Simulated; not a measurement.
All-electron atom: the curium ion Cm3+ in [Rn] 5f7 (the NIST ground configuration). All-electron calculation, scalar-relativistic Kohn-Sham, LDA (Slater exchange, Perdew-Wang correlation), spin-polarised, spherical densities, point nucleus; open shells are filled with parallel spins first (spin-orbit coupling, left out, can overturn this in heavy ions). Program: a radial shooting solver on a logarithmic mesh with Libxc functionals.

Radial electron density D(r) = 4 pi r^2 rho(r):

```
   r/bohr * D(r) (the largest magnitude, 190, reaches the edge; | marks zero)
0.0006018 |   *
0.0007006 |    *
0.0008092 |     *
0.0009345 |      *
 0.001088 |        *
 0.001256 |          *
 0.001451 |            *
 0.001689 |              *
 0.001951 |                *
 0.002253 |                   *
 0.002602 |                      *
 0.003029 |                         *
 0.003498 |                             *
  0.00404 |                                *
 0.004703 |                                   *
 0.005432 |                                     *
 0.006273 |                                       *
 0.007303 |                                        *
 0.008434 |                                        *
  0.00974 |                                       *
  0.01134 |                                     *
   0.0131 |                                    *
  0.01512 |                                   *
  0.01761 |                                   *
  0.02033 |                                     *
  0.02348 |                                        *
  0.02734 |                                              *
  0.03157 |                                                   *
  0.03646 |                                                      *
  0.04245 |                                                      *
  0.04902 |                                                   *
  0.05661 |                                               *
  0.06538 |                                           *
  0.07612 |                                           *
   0.0879 |                                               *
   0.1015 |                                                    *
   0.1182 |                                                    *
   0.1365 |                                               *
   0.1576 |                                       *
   0.1835 |                                 *
   0.2119 |                                 *
   0.2448 |                                     *
   0.2849 |                                      *
   0.3291 |                                 *
     0.38 |                        *
   0.4424 |                 *
   0.5109 |             *
   0.5901 |            *
   0.6869 |           *
   0.7933 |         *
   0.9162 |       *
    1.067 |     *
    1.232 |    *
    1.423 |   *
    1.643 |  *
    1.913 | *
    2.209 |*
    2.551 *
     2.97 *
     3.43 *
    3.961 *
    4.611 *
    5.325 *
```

D(r) has 4 maxima, at r = 0.00785, 0.0398, 0.112, 0.274 bohr, and minima at 0.0161, 0.0703, 0.196 bohr, inside which lie 1.83, 10.79, 30.16 electrons.

Cost: the run behind this took 0.33 s on one thread (processor not recorded).
